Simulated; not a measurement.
P3+, 12 electrons, occupied as [Ne] 3s2. Method: scalar-relativistic Kohn-Sham, r2SCAN, spin-polarised, spherical densities, finite nucleus; meta-GGA in the generalised Kohn-Sham scheme; Fermi nuclear charge, rms radius 3.1889 fm; computed with a radial shooting solver on a logarithmic mesh with Libxc functionals.

X-ray form factor f0, the Fourier transform of the density (f0(0) = 12):

| sin(theta)/lambda (1/angstrom) | f0 (electrons) |
|---|---|
| 0.05 | 11.841 |
| 0.1 | 11.399 |
| 0.15 | 10.770 |
| 0.2 | 10.062 |
| 0.25 | 9.362 |
| 0.3 | 8.716 |
| 0.4 | 7.612 |
| 0.5 | 6.669 |
| 0.6 | 5.798 |
| 0.8 | 4.257 |
| 1 | 3.108 |
| 1.25 | 2.220 |
| 1.5 | 1.746 |
| 2 | 1.334 |

Run time: the run behind this took 0.1 s of wall time on one thread (processor not recorded).
